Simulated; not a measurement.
Compare A (`N#CB(N)O`) with its isomer B (`N=C1OB1N`).

Isolated molecules relaxed with PBE0-D4/def2-TZVP; ΔE leaves out vibrations. CCSD(T)/CBS adds triple-zeta CCSD(T) − MP2 to the extrapolated MP2 energy (def2 sets, frozen cores). Functionals use def2-TZVPP. One conformer a species, not always the lowest.

(1) Which is lower in electronic energy at CCSD(T)/CBS, and by how much? (Estimate.)

(2) Give E(B) − E(A) in kJ/mol with PBE0-D4, CCSD/def2-TZVPP, ωB97M-V, B2PLYP, r2SCAN-D4, CCSD(T)/def2-TZVPP, BLYP-D4. (Estimate.)

(3) Does the order hold for the free energy at 298.15 K (harmonic terms from PBE0-D4)? (Best estimate.)

Largest T1 diagnostic: 0.015.

## Answers

(1) The program gave: A, by 220.4 kJ/mol.

(2) The calculation gave: PBE0-D4 184.0, CCSD/def2-TZVPP 229.1, ωB97M-V 205.1, B2PLYP 215.9, r2SCAN-D4 186.8, CCSD(T)/def2-TZVPP 223.1, BLYP-D4 197.4. None reverses the order clearly.

(3) The calculation gave: Yes: G(B) − G(A) = +222.4 kJ/mol, for one conformer each.

Leaving LDA and LC-ωPBE aside and taking each functional with its dispersion term where it has one, the values, not all of them listed here, spread over 46.8 kJ/mol, from PBE-D4 to BHLYP-D4. LDA lies −20.1 kJ/mol from PBE without D4. In def2-TZVPP, CCSD(T) changes the Hartree–Fock value by −29.0 kJ/mol (the triples alone add −6.0 kJ/mol) and MP2 changes it by −25.2 kJ/mol.

Wall-clock times of runs on species here (8 atoms): BLYP-D4/def2-TZVPP single point (2 runs), 2.1 to 2.2 s each; BHLYP-D4/def2-TZVPP single point (2 runs), 2.7 to 2.8 s each; wB97M-V/def2-TZVPP single point (2 runs), 10 to 11 s each; PBE0-D4/def2-TZVP vibrational analysis (2 runs), 1.7 to 1.9 min each. They ran on 2 threads of Arm Neoverse V1. The hosts were shared, and the program was a development build.
